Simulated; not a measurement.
Fm+, 99 electrons, occupied as [Rn] 5f12 7s1.

Calculated with a radial shooting solver on a logarithmic mesh with Libxc functionals: Dirac Kohn-Sham, PBE, spin-unpolarised, spherical densities, point nucleus; open shells fill j = l - 1/2 first.

Energy parts (eV):
total: -950303.35
kinetic: 1232629.82
electron-nucleus: -2517039.71
Hartree: 349385.37
exchange-correlation: -15278.84

Orbitals (lengths in bohr, moments of r in powers of bohr; r(max) is where P^2 peaks):
| orbital | occ. | eigenvalue (eV) | <1/r> | <r^2> | r(max) |
|---|---|---|---|---|---|
| 1s1/2 | 2 | -142573.8 | 145.0 | 0.0002039 | 0.006885 |
| 2s1/2 | 2 | -27511.73 | 37.36 | 0.002964 | 0.04243 |
| 2p1/2 | 2 | -26579.80 | 37.16 | 0.002003 | 0.02950 |
| 2p3/2 | 4 | -20723.39 | 25.12 | 0.003160 | 0.03955 |
| 3s1/2 | 2 | -7126.318 | 13.41 | 0.01928 | 0.1205 |
| 3p1/2 | 2 | -6706.222 | 13.27 | 0.01718 | 0.1110 |
| 3p3/2 | 4 | -5327.208 | 10.07 | 0.02321 | 0.1307 |
| 3d3/2 | 4 | -4691.778 | 9.977 | 0.01723 | 0.09984 |
| 3d5/2 | 6 | -4427.398 | 9.396 | 0.01880 | 0.1049 |
| 4s1/2 | 2 | -1903.793 | 5.743 | 0.08791 | 0.2672 |
| 4p1/2 | 2 | -1710.648 | 5.618 | 0.08686 | 0.2626 |
| 4p3/2 | 4 | -1336.291 | 4.524 | 0.1126 | 0.2999 |
| 4d3/2 | 4 | -1038.600 | 4.351 | 0.1096 | 0.2864 |
| 4d5/2 | 6 | -972.2889 | 4.146 | 0.1174 | 0.2967 |
| 4f5/2 | 6 | -580.0108 | 3.908 | 0.1062 | 0.2476 |
| 4f7/2 | 8 | -561.5948 | 3.831 | 0.1098 | 0.2520 |
| 5s1/2 | 2 | -441.3660 | 2.604 | 0.3595 | 0.5436 |
| 5p1/2 | 2 | -362.0587 | 2.486 | 0.3836 | 0.5551 |
| 5p3/2 | 4 | -265.1999 | 2.066 | 0.4981 | 0.6293 |
| 5d3/2 | 4 | -150.9813 | 1.846 | 0.6027 | 0.6660 |
| 5d5/2 | 6 | -136.7008 | 1.764 | 0.6501 | 0.6892 |
| 5f5/2 | 6 | -12.6220 | 1.228 | 1.506 | 0.8181 |
| 5f7/2 | 6 | -10.6678 | 1.185 | 1.656 | 0.8359 |
| 6s1/2 | 2 | -66.4784 | 1.077 | 1.761 | 1.142 |
| 6p1/2 | 2 | -43.1166 | 0.9502 | 2.218 | 1.239 |
| 6p3/2 | 4 | -28.4803 | 0.7632 | 3.233 | 1.462 |
| 7s1/2 | 1 | -9.5798 | 0.3580 | 13.75 | 3.022 |

The highest occupied level is 7s1/2 at -9.580 eV. The density falls to 0.001 e/bohr^3 at r = 4.36 bohr. For comparison, the ionisation energy in NIST's Atomic Spectra Database is 12.4 eV (semi-empirical). In exact Kohn-Sham theory the highest level is minus the ionisation energy, but local and semilocal functionals leave it too shallow, through self-interaction and a potential that decays too fast; potentials with the right tail come closer.

Beside tabulated values, note that spin-unpolarised runs miss the spin-polarisation part of the exchange energy of open shells.

The calculation behind this took 0.29 s (wall time) on one thread (processor not recorded).
